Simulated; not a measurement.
Values are calculated unless marked as measured or tabulated.
All-electron atom: La4+ in [Kr] 4d10 5s1.75 5p5 6s0.25 (fractional occupations, a model configuration).

Code: a radial shooting solver on a logarithmic mesh with Libxc functionals. Model: Dirac Kohn-Sham, exchange-only PBE, spin-unpolarised, spherical densities, finite nucleus; open shells fill j = l - 1/2 first; Fermi nuclear charge, rms radius 4.855 fm.

Energy parts (eV):
part                  energy
total             -231041.62
kinetic            247318.38
electron-nucleus  -560176.63
Hartree             87250.56
exchange            -5433.93

Orbitals (lengths in bohr, moments of r in powers of bohr; r(90%) holds 90 % of the orbital's charge):
orbital,occ.,eigenvalue (eV),r(90%),small-component weight
1s1/2,2,-38755.77,0.0452,4.44e-02
2s1/2,2,-6199.648,0.166,9.62e-03
2p1/2,2,-5849.511,0.148,9.65e-03
2p3/2,4,-5436.330,0.156,9.09e-03
3s1/2,2,-1355.972,0.419,2.93e-03
3p1/2,2,-1208.308,0.413,2.87e-03
3p3/2,4,-1127.779,0.430,2.71e-03
3d3/2,4,-869.0389,0.404,2.59e-03
3d5/2,6,-851.8063,0.409,2.55e-03
4s1/2,2,-303.9361,0.939,8.97e-04
4p1/2,2,-249.5764,0.981,8.32e-04
4p3/2,4,-232.3994,1.02,7.83e-04
4d3/2,4,-143.2249,1.14,6.43e-04
4d5/2,6,-140.2347,1.16,6.30e-04
5s1/2,1.75,-74.3541,2.15,2.15e-04
5p1/2,2,-58.7874,2.39,1.79e-04
5p3/2,3,-55.9176,2.48,1.68e-04
5d3/2,0,-34.0613,3.25,1.05e-04
5d5/2,0,-33.7025,3.28,1.03e-04
6s1/2,0.25,-28.8611,4.49,6.12e-05
6p1/2,0,-24.2172,5.01,5.18e-05
6p3/2,0,-23.5212,5.14,4.99e-05

The highest occupied level is 6s1/2 at -28.861 eV. The configuration is held as typed, so some empty levels lie below it. The density falls to 0.001 e/bohr^3 at r = 3.61 bohr. The electron density at the nucleus is 3.517e+05 e/bohr^3.

Time and hardware: the run behind this needed 0.18 s of wall time on one thread (processor not recorded).
